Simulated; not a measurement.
Results of a calculation; reference values are marked as such.
Pt LXXVIII, configuration 1s0.5 2s0.5 (fractional occupations, a model configuration).

Level of theory: scalar-relativistic Kohn-Sham, r2SCAN, spin-unpolarised, spherical densities, finite nucleus; meta-GGA in the generalised Kohn-Sham scheme; Fermi nuclear charge, rms radius 5.427 fm; without spin polarisation the odd electron is poorly described (a radial shooting solver on a logarithmic mesh with Libxc functionals).

Energy parts (eV):
total: -56971.75
kinetic: 68573.34
electron-nucleus: -125600.29
Hartree: 364.15
exchange-correlation: -308.95

Orbitals (lengths in bohr, moments of r in powers of bohr; <r^-3> diverges for s and p1/2):
orbital  occ.  eigenvalue (eV)  <1/r>  <r^-3>
1s        0.5        -90455.85  94.84       -
2s        0.5        -22978.64  23.53       -
2p          0        -21372.45  21.04   28850
3s          0        -9810.999  10.04       -
3d          0        -9080.957  8.915    1305

The highest occupied level is 2s at -22979 eV. Summed over all electrons, <r^2> = 0.002942 bohr^2, which gives a Langevin (diamagnetic) susceptibility term of -0.00233 x 10^-6 cm^3/mol.

Time and hardware: the calculation behind this took 0.03 s of wall time on one thread of Intel Xeon Platinum 8488C. The host was shared, so the time is rough.
